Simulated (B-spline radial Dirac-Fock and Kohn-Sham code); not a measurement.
# Core and valence levels of Lr⁴¹⁺

System: Lr⁴¹⁺ in the configuration 1s2 2s2 2p6 3s2 3p6 3d10 4s2 4p6 4d10 4f14 5s2; nuclear rms radius 5.9465 fm (A = 266).

These are calculated numbers from an atomic code on a B-spline grid; the model is multi-electron Dirac-Fock with separately optimised hole states, Breit and Lamb-shift corrections added in first order. Electron correlation is not included. Energies are counted from the vacuum level.

All terms are in eV, carry their sign (relaxation lowers the binding energy) and add up to the binding energy; ⟨r⟩ is the mean radius of the orbital in the initial state.

```
subshell  −ε (Koopmans)  relaxation    Breit  self-energy  vacuum polarisation  binding energy  ⟨r⟩ (bohr)
      1s       155691.3      -95.18  -717.89      -550.69               164.83        154492.3       0.011
      2s        31817.5      -49.09   -95.52       -98.13                28.99         31603.7       0.047
   2p1/2        30842.6      -55.75  -158.48       -15.12                 5.22         30618.5       0.037
   2p3/2        24000.3      -47.14   -76.11        -9.19                -0.79         23867.1       0.049
      3s         9464.3      -21.59   -20.62       -23.14                 6.95          9405.9       0.123
   3p1/2         9015.7      -23.40   -34.06        -4.24                 1.40          8955.4       0.115
   3p3/2         7372.5      -19.07   -15.64        -2.63                -0.25          7334.9       0.136
   3d3/2         6688.8      -22.80   -14.85         1.24                -0.29          6652.1       0.116
   3d5/2         6382.0      -21.45   -10.15         0.50                -0.26          6350.7       0.122
      4s         3606.6       -4.93    -5.83        -6.58                 1.99          3591.3       0.263
   4p1/2         3393.9       -5.26    -9.34        -1.12                 0.39          3378.6       0.259
   4p3/2         2925.3       -3.70    -4.03        -0.69                -0.09          2916.8       0.296
   4d3/2         2596.7       -4.20    -3.47         0.37                -0.09          2589.3       0.287
   4d5/2         2513.2       -3.75    -2.24         0.17                -0.09          2507.3       0.297
   4f5/2         2085.8       -4.78    -1.19         0.36                -0.07          2080.2       0.276
   4f7/2         2062.0       -4.52    -0.61         0.27                -0.07          2057.1       0.280
      5s         1769.0       -0.55    -2.07        -2.25                 0.68          1764.8       0.494
```

For the deepest level, K (1s), the Breit terms make up -0.465 % of the binding energy, QED -0.250 % and orbital relaxation -0.062 %.

Going to the tabulated ground configuration of the next ion removes an electron from O1 (5s), computed at 1764.8 eV. NIST lists 1760 ± 90 eV as the ionisation energy of this species (theoretical), -4.83 eV from the computed value, within the stated uncertainty.
